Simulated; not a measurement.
The numbers below are computed, except where a source is named.
Q: The mean radii <r> (bohr) of the occupied orbitals of an atom or ion are listed with their occupations. Code: a radial shooting solver on a logarithmic mesh with Libxc functionals. Model: scalar-relativistic Kohn-Sham, BP86, spin-polarised, spherical densities, point nucleus.

| orbital | occ. | <r> |
|---|---|---|
| 1s up | 1 | 0.01196 |
| 1s down | 1 | 0.01196 |
| 2s up | 1 | 0.05020 |
| 2s down | 1 | 0.05020 |
| 2p up | 3 | 0.04811 |
| 2p down | 3 | 0.04811 |
| 3s up | 1 | 0.1299 |
| 3s down | 1 | 0.1299 |
| 3p up | 3 | 0.1364 |
| 3p down | 3 | 0.1364 |
| 3d up | 5 | 0.1247 |
| 3d down | 5 | 0.1247 |
| 4s up | 1 | 0.2790 |
| 4s down | 1 | 0.2790 |
| 4p up | 3 | 0.3047 |
| 4p down | 3 | 0.3047 |
| 4d up | 5 | 0.3149 |
| 4d down | 5 | 0.3149 |
| 4f up | 7 | 0.3047 |
| 4f down | 7 | 0.3047 |
| 5s up | 1 | 0.5661 |
| 5s down | 1 | 0.5657 |
| 5p up | 3 | 0.6434 |
| 5p down | 3 | 0.6430 |
| 5d up | 5 | 0.7433 |
| 5d down | 5 | 0.7429 |
| 6s up | 1 | 1.250 |
| 6s down | 1 | 1.252 |
| 6p up | 3 | 1.614 |
| 6p down | 3 | 1.613 |
| 5f up | 7 | 1.125 |
| 7s up | 1 | 3.795 |
| 5f down | 5 | 1.128 |
| 6d up | 1 | 4.015 |

Name the element and its charge. Open shells, if any, are filled with parallel spins first.

A: Z = 100, fermium, charge 0: Fm in [Rn] 5f12 7s1 6d1. The 1s radius gives Z: for a bare nucleus <r> = (2 gamma + 1)/(2Z) with gamma = sqrt(1 - (Z/c)^2), 0.01184 bohr for Z = 100, and screening makes it slightly larger (0.01196 here). The occupations add up to 100, and the charge is Z minus that.

Run time: the run behind this needed 0.46 s (wall time) on one thread (processor not recorded).
